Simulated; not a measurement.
Cf, 98 electrons, occupied as [Rn] 5f10 7s2 (the NIST ground configuration).

Method: scalar-relativistic Kohn-Sham, r2SCAN, spin-polarised, spherical densities, finite nucleus; open shells are filled with parallel spins first (spin-orbit coupling, left out, can overturn this in heavy ions); meta-GGA in the generalised Kohn-Sham scheme; Fermi nuclear charge, rms radius 5.84 fm (estimated from 0.836 A^(1/3) + 0.57 fm); hard spherical wall at 5 bohr; computed with a radial shooting solver on a logarithmic mesh with Libxc functionals.

Energy parts (hartree):
total: -32916.6807
kinetic: 39794.5024
electron-nucleus: -84339.8012
Hartree: 12158.9651
exchange-correlation: -530.3471

Orbitals (lengths in bohr, moments of r in powers of bohr; <r^-3> diverges for s and p1/2):
orbital  occ.  eigenvalue (hartree)       <r^4>      <r^2>  <r^-3>
1s up       1             -4984.249   1.390e-07  0.0002180       -
1s down     1             -4984.249   1.390e-07  0.0002180       -
2s up       1             -956.5570  0.00001841   0.003226       -
2s down     1             -956.5571  0.00001841   0.003226       -
2p up       3             -775.8510  0.00001796   0.002992   62490
2p down     3             -775.8508  0.00001796   0.002992   62490
3s up       1             -246.8244   0.0006462    0.02067       -
3s down     1             -246.7973   0.0006461    0.02067       -
3p up       3             -197.2447   0.0008124    0.02277   15570
3p down     3             -197.2160   0.0008123    0.02277   15570
3d up       5             -158.1946   0.0006346    0.01910    1622
3d down     5             -158.1727   0.0006345    0.01910    1622
4s up       1             -65.35517     0.01262    0.09406       -
4s down     1             -65.34293     0.01262    0.09409       -
4p up       3             -49.15221     0.01809     0.1116    4238
4p down     3             -49.14491     0.01809     0.1116    4235
4d up       5             -34.20608     0.02238     0.1210   407.8
4d down     5             -34.19660     0.02237     0.1210   407.6
4f up       7             -18.92834     0.02345     0.1160   93.27
4f down     7             -18.90656     0.02339     0.1159   93.23
5s up       1             -14.83002      0.2140     0.3916       -
5s down     1             -14.75660      0.2121     0.3898       -
5p up       3              -9.71483      0.3584     0.5020    1054
5p down     3              -9.61272      0.3553     0.4996    1064
5d up       5              -4.65473      0.6991     0.6812   85.22
5d down     5              -4.53285      0.6982     0.6794   85.97
5f up       7              -0.06248       6.536      1.720   9.752
5f down     3               0.04702       8.154      1.883   9.374
6s up       1              -2.01607       5.292      1.908       -
6s down     1              -1.92110       5.557      1.948       -
6p up       3              -0.81736       14.80      3.112   158.2
6p down     3              -0.75720       16.07      3.232   149.7
6d up       0               0.13255       66.01      6.929   5.516
6d down     0               0.15532       69.44      7.141   5.096
6f up       0               0.74915       136.9      10.63   1.434
6f down     0               0.77331       136.6      10.56   1.681
7s up       1               0.04202       105.5      9.251       -
7s down     1               0.05414       107.7      9.357       -
7p up       0               0.35401       135.2      10.50   50.19
7p down     0               0.37123       135.7      10.49   51.70

The highest occupied level is 7s down at 1.473 eV. The spin density at the nucleus is -9.8 e/bohr^3 (1s 0.0, 2s -1.4, 3s -26.5, 4s 34.3, 5s -100.9, 6s 83.1, 7s 1.6).

The calculation behind this took 0.6 s of wall time on one thread (processor not recorded).
